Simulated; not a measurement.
Harmonic frequencies (cm⁻¹) at PBE0-D4/def2-TZVP from the program: 40, 212, 219, 258, 298, 315, 469, 695, 814, 905, 924, 924, 982, 988, 1095, 1104, 1175, 1207, 1270, 1322, 1388, 1404, 1427, 1478, 1484, 1497, 1503, 2581, 2994, 3033, 3034, 3102, 3103, 3110, 3112, 3850.

Each molecule was computed in one conformer, which needn't be the lowest.

(1) Which molecule is it?
A. `CC(C)BO`
B. `CCB(C)O`
C. `CBCCO`
D. `BOC(C)C`

Answers

(1) A.

Wall-clock times of runs on species here: PBE0-D4/def2-TZVP vibrational analysis (4 runs), 2.8 to 3.2 min each. They ran on 4 threads of various AMD EPYC and Arm Neoverse processors (where recorded). Some shared hosts; development build.
